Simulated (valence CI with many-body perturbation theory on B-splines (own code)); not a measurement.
## Energy levels of At⁶³⁺

Calculated by valence CI with perturbative core correlation (CI+MBPT): four valence electrons over a frozen Dirac-Fock core [Ar], a basis of 9 s, 9 p, 10 d, 8 f, 5 g, 3 h, 1 i functions for each j, with the one-electron correlation potential Σ1 (screened to all orders), the two-electron term Σ2, the three-electron term Σ3, Breit, model QED; selected single and double excitations, second order for the rest (own B-spline code, finite nucleus).

The last digits are not significant, and no measured levels were compared; by estimate large intervals hold to a few tenths of a per cent, small ones and those within an open d or f shell to about a per cent. The list stops below the first excitations out of the core. Only levels of the ground parity were solved; by the run's estimate the other parity begins above the list, which can be wrong where configurations are misplaced.

Levels 1 to 14 of 14, with energies above the lowest level, (3d3/2^4) J=0. "Leading %" is the weight of the configuration and term that name the level; weights of strongly mixed levels are sums over their largest components and can fall short. In the jj column 3d3/2^4 stands for four electrons in 3d with j = 3/2. Lifetimes count E1, E2, E3, M1 and M2 decay at the calculated energies, and are blank where another channel may lead or the interval is too uncertain; long ones can be off by a factor of two.

```tsv
No.	Configuration	Term	J	E (eV)	Leading %	Lifetime	Leading jj	Second component
1	3d⁴	³P	0	0.00	61		3d3/2^4 (100 %)	23 % 3d⁴ ⁵D
2	3d⁴	⁵D	1	129.84	54	37.7 ns	3d3/2^3 3d5/2 (100 %)	46 % 3d⁴ ³P
3	3d⁴	³F	4	143.21	28		3d3/2^3 3d5/2 (100 %)	26 % 3d⁴ ¹G
4	3d⁴	⁵D	2	148.68	25	21.2 μs	3d3/2^3 3d5/2 (98 %)	21 % 3d⁴ ¹D
5	3d⁴	³F	3	152.31	32		3d3/2^3 3d5/2 (99 %)	20 % 3d⁴ ³G
6	3d⁴	⁵D	2	269.42	59	22.9 ns	3d3/2^2 3d5/2^2 (99 %)	14 % 3d⁴ ³P
7	3d⁴	⁵D	0	269.97	68	17.2 ns	3d3/2^2 3d5/2^2 (99 %)	24 % 3d⁴ ¹S
8	3d⁴	³H	4	272.78	40	37.3 ns	3d3/2^2 3d5/2^2 (99 %)	32 % 3d⁴ ⁵D
9	3d⁴	⁵D	3	275.60	48	38.1 ns	3d3/2^2 3d5/2^2 (98 %)	27 % 3d⁴ ³G
10	3d⁴	³H	5	278.78	66	79.7 ns	3d3/2^2 3d5/2^2 (100 %)	34 % 3d⁴ ³G
11	3d⁴	¹I	6	281.68	56		3d3/2^2 3d5/2^2 (100 %)	44 % 3d⁴ ³H
12	3d⁴	³D	1	286.80	46	42.0 ns	3d3/2^2 3d5/2^2 (99 %)	38 % 3d⁴ ³P
13	3d⁴	³F	3	288.94	45	60.3 ns	3d3/2^2 3d5/2^2 (99 %)	23 % 3d⁴ ³G
14	3d⁴	³G	4	289.75	51	212 ns	3d3/2^2 3d5/2^2 (99 %)	42 % 3d⁴ ¹G
```

The ionisation energy to 3d³ ²D3/2 of the next ion comes out as 7068.8 eV (NIST: 7068 ± 19 eV (theoretical)). All 14 levels together are meant to be complete up to 290.86 eV.

The run behind this took 96 s of wall time on one thread of AMD EPYC 7B13 (Zen 3). The host was shared with other jobs, which can slow a run.
